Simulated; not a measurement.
The numbers below are computed, except where a source is named.
Q: Coulomb parameter of the 5f shell of neutral nobelium in the model configuration [Rn] 5f12.5 6d1.5 7s2, as a second difference U = [E(n + 0.25) + E(n - 0.25) - 2 E(n)] / (0.25)^2 with all orbitals relaxed. "Bare": the charge of the atom changes with n. "Screened": the 6d shell takes up the change at fixed total charge, which measures U(5f,5f) + U(6d,6d) - 2 U(5f,6d). Level of theory: Dirac Kohn-Sham, PBE, spin-unpolarised, spherical densities, point nucleus; open shells are shared between the two j in proportion to 2j + 1 (a radial shooting solver on a logarithmic mesh with Libxc functionals). Estimate both.

A: U(bare) = 11.449 eV, U(screened by 6d) = 3.849 eV, against the Slater integral F0(5f,5f) = 24.300 eV with frozen orbitals. The step up makes a negative ion, whose loosely bound charge lowers the bare value.

Run times: 5 timed runs behind this took 0.23 to 0.28 s of wall time each (median 0.25 s), on one thread of Arm Neoverse V2. The hosts were shared with other jobs, which can slow a run.
